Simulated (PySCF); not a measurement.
Levels of Rf⁸⁵⁺ from EOM-EA-GCCSD

Reference: closed-shell Rf⁸⁶⁺, [Ar]; one electron is added. Calculated with PySCF 2.14, two-component X2C-1e with screened spin-orbit coupling, an uncontracted even-tempered set (17 s from 13 bohr⁻², ratio 2.6; 15 p from 17 bohr⁻², ratio 2.6; 5 d from 18 bohr⁻², ratio 2.8; 3 f from 260 bohr⁻², ratio 2.8); frozen [Ne]; the 58 highest virtual spinors dropped; of the others 54 kept and the rest restored at second order. No Breit or QED terms. Binding energies in eV.

```json
{"level": "3d3/2", "Koopmans": "12397.7", "second order": "12399.3", "EOM-CCSD": "12399.1"}
{"level": "3d5/2", "Koopmans": "12031.7", "second order": "12032.8", "EOM-CCSD": "12032.6"}
```

For comparison, the ionisation energy of Rf⁸⁵⁺ is 12410 ± 220 eV (theoretical estimate listed by NIST; NIST Atomic Spectra Database, ionization energies).

Only part of the computed levels is shown.
